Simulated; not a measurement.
Start from `O=C=NB(Cl)Cl` and change one element to get `O=C=[N][In]([Cl])[Cl]`.

PBE0-D4/def2-TZVP geometries, multiplicity 1. Each molecule was computed in one conformer, which needn't be the lowest.

Elements past krypton have def2 core potentials.

```
                                                                                  property  `O=C=NB(Cl)Cl`
                                                       HOMO energy (B3LYP/def2-TZVPP) / eV           -8.79
                                                     LUMO energy (ωB97M-V/def2-TZVPP) / eV            0.28
                                          size of the dipole moment (B3LYP/def2-TZVPP) / D            0.12
                                                         LUMO energy (PBE/def2-TZVPP) / eV           -2.74
                                                     HOMO–LUMO gap (B3LYP/def2-TZVPP) / eV            6.76
ideal-gas entropy at 298 K and 1 bar (rigid rotor, harmonic PBE0-D4/def2-TZVP) / J/(mol·K)             346
```

(1) What does the change do to each property? (Best estimate.)

Results:

(1) Computed: 
```json
{"property": "HOMO energy (B3LYP/def2-TZVPP) / eV", "`O=C=[N][In]([Cl])[Cl]`": "-8.73", "shift": "0.06"}
{"property": "LUMO energy (ωB97M-V/def2-TZVPP) / eV", "`O=C=[N][In]([Cl])[Cl]`": "-0.80", "shift": "-1.08"}
{"property": "size of the dipole moment (B3LYP/def2-TZVPP) / D", "`O=C=[N][In]([Cl])[Cl]`": "1.07", "shift": "0.95"}
{"property": "LUMO energy (PBE/def2-TZVPP) / eV", "`O=C=[N][In]([Cl])[Cl]`": "-3.67", "shift": "-0.93"}
{"property": "HOMO–LUMO gap (B3LYP/def2-TZVPP) / eV", "`O=C=[N][In]([Cl])[Cl]`": "5.62", "shift": "-1.14"}
{"property": "ideal-gas entropy at 298 K and 1 bar (rigid rotor, harmonic PBE0-D4/def2-TZVP) / J/(mol·K)", "`O=C=[N][In]([Cl])[Cl]`": "401", "shift": "55"}
```

With PBE0 the HOMO rises by 0.10 eV and the LUMO falls by 0.94 eV, so the gap narrows by about 1.04 eV. PBE moves the HOMO by 0.04 eV and ωB97M-V by 0.09 eV. Dipoles are sizes alone; their direction can turn. Modes under 60 cm⁻¹, often nearly free rotors, make the harmonic entropy too high.

B3LYP here is the variant with VWN-RPA as its local correlation; programs differ in this.

Positive LUMOs are unbound, so they and the gaps depend on the basis.

Wall-clock times of runs on species here (6 atoms): PBE0-D4/def2-TZVPP single point (2 runs), 1.9 to 2.6 s each; B97M-V/def2-TZVPP single point (2 runs), 5.5 to 6.5 s each; wB97M-V/def2-TZVPP single point (2 runs), 7.5 to 9 s each; PBE0-D4/def2-TZVP relaxation (2 runs), 34 to 45 s each; PBE0-D4/def2-TZVP vibrational analysis (2 runs), 69 to 96 s each. They ran on 4 threads of Arm Neoverse V2. The hosts were shared, so the times are rough. The program was a development build.
